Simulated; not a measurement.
Input (CCSD(T)/def2-QZVPPD):
A basis named .json is the Basis Set Exchange file of that set.

Input:
```yaml
crystal:
  periodic: [false, false, false]
  atoms:
    - {symbol: In, position_ang: [-0.00000000, -0.00000000, -0.30797384]}
    - {symbol: F, position_ang: [0.00000000, 0.00000000, 1.67674645]}
basis:
  gaussian:
    orbitals: def2-QZVPPD.json
total_charge: -1
magnetization: {spin_polarized: true, initial_magnetization: 1}
correlation: {method: ccsd_t, electrons: outside_noble_gas}
```

End of the output:

```
mean field evaluation 576: about -7845.3806 eV, gradient 4.0e1 eV
mean field evaluation 608: about -7854.1967 eV, gradient 7.0e-2 eV
mean field evaluation 640: about -7852.8039 eV, gradient 5.8e0 eV
mean field evaluation 672: about -7853.1887 eV, gradient 1.7e0 eV
mean field evaluation 704: about -7853.4369 eV, gradient 1.1e0 eV
mean field evaluation 736: about -7853.3562 eV, gradient 2.0e0 eV
mean field evaluation 768: about -7853.6709 eV, gradient 5.9e0 eV
mean field evaluation 800: about -7848.1403 eV, gradient 4.0e1 eV
mean field evaluation 832: about -7857.1878 eV, gradient 2.1e0 eV
mean field evaluation 864: about -7857.4097 eV, gradient 5.7e-3 eV
mean field evaluation 896: about -7856.3036 eV, gradient 7.3e-1 eV
mean field evaluation 928: about -7855.5616 eV, gradient 2.1e-3 eV
mean field evaluation 960: about -7855.8686 eV, gradient 3.3e0 eV
mean field evaluation 992: about -7852.2502 eV, gradient 1.7e-1 eV
mean field evaluation 1024: about -7851.3747 eV, gradient 1.6e0 eV
mean field evaluation 1056: about -7851.4073 eV, gradient 1.5e-2 eV
mean field evaluation 1088: about -7851.4073 eV, gradient 6.3e-3 eV
mean field evaluation 1120: about -7851.4010 eV, gradient 4.1e-3 eV
mean field evaluation 1152: about -7851.4010 eV, gradient 2.2e-3 eV
mean field evaluation 1184: about -7857.4097 eV, gradient 3.2e-3 eV
mean field evaluation 1216: about -7855.5616 eV, gradient 1.2e-2 eV
mean field evaluation 1248: about -7853.9167 eV, gradient 1.7e0 eV
mean field -7857.40966925 eV, -288.7544794015 hartree, gradient 1.1e-6 eV, S^2 0.769838; 18 other end points of the search recorded, 0 dependent functions left out
determinant -7857.40966925 eV, -288.7544794015 hartree, with singles and doubles -7866.90453275 eV, -289.1034091991 hartree
determinant -7856.73625343 eV, -288.7297318264 hartree, with singles and doubles -7866.13205007 eV, -289.0750209844 hartree
determinant -7856.26345792 eV, -288.7123569117 hartree, with singles and doubles -7865.81282297 eV, -289.0632896048 hartree
determinant -7855.56157675 eV, -288.6865632548 hartree, with singles and doubles -7864.92935007 eV, -289.0308225745 hartree
determinant -7855.43155225 eV, -288.6817849423 hartree, with singles and doubles -7864.80126297 eV, -289.0261154603 hartree
determinant -7854.19728992 eV, -288.6364266384 hartree, with singles and doubles -7863.67026942 eV, -288.9845522140 hartree
10 core orbitals not correlated, not the lowest: weight in the atoms' cores, before any rotation towards them, 0.971 or more for the frozen orbitals, at most 0.022 for the correlated occupied ones
reference -7857.40966925 eV, -288.7544794015 hartree; 6, 5 occupied and 138, 139 virtual orbitals, 960 factors
second order -9.29369165 eV of doubles, -0.00000000 eV of singles
coupled cluster: 1.42 GiB planned
cycle   1  -9.35631871 eV  change   -8.7e-1 eV  update   3.0e-2
cycle   2  -9.38613964 eV  change   -3.0e-2 eV  update   8.1e-3
cycle   3  -9.38470474 eV  change    1.4e-3 eV  update   5.2e-3
cycle   4  -9.38518841 eV  change   -4.8e-4 eV  update   1.9e-3
cycle   5  -9.38585256 eV  change   -6.6e-4 eV  update   8.1e-4
cycle   6  -9.38604145 eV  change   -1.9e-4 eV  update   3.9e-4
cycle   7  -9.38596840 eV  change    7.3e-5 eV  update   1.5e-4
cycle   8  -9.38598023 eV  change   -1.2e-5 eV  update   6.8e-5
cycle   9  -9.38599890 eV  change   -1.9e-5 eV  update   3.0e-5
cycle  10  -9.38599133 eV  change    7.6e-6 eV  update   1.2e-5
perturbative correction -0.33431083 eV, -0.0122856965 hartree
Total energy: -7867.12997142 eV, -289.1116939173 hartree
```

This state (charge -1, doublet) is run at the relaxed geometry of the species with charge 0 and multiplicity 3.
